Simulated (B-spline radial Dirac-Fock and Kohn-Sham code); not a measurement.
**What relativity does to the binding energies of Cm⁷⁵⁺**

System: the Cm⁷⁵⁺ ion, configuration [Ar] 3d3.

Both columns are ΔSCF binding energies of the configuration average from a radial atomic solver: non-relativistic Hartree-Fock with a point nucleus, and Dirac-Fock with a finite nucleus and the Coulomb interaction alone, averaged over the two j levels with weights 2j+1.

| shell | Hartree-Fock (eV) | Dirac-Fock (eV) | shift (eV) | shift (%) |
| --- | --- | --- | --- | --- |
| 1s | 116496.4 | 135429.0 | +18932.60 | +16.25 |
| 2s | 25351.6 | 30800.6 | +5449.02 | +21.49 |
| 2p | 24774.1 | 26772.4 | +1998.34 | +8.07 |
| 3s | 10206.9 | 11841.5 | +1634.59 | +16.01 |
| 3p | 9948.9 | 10663.0 | +714.10 | +7.18 |
| 3d | 9579.3 | 9681.0 | +101.73 | +1.06 |

Relativity binds 1s, 2s, 2p, 3s, 3p, 3d more strongly, among those listed most of all 2s in relative terms.

Values without a named source are computed, but for edge energies of neutral atoms, which are taken from tables.
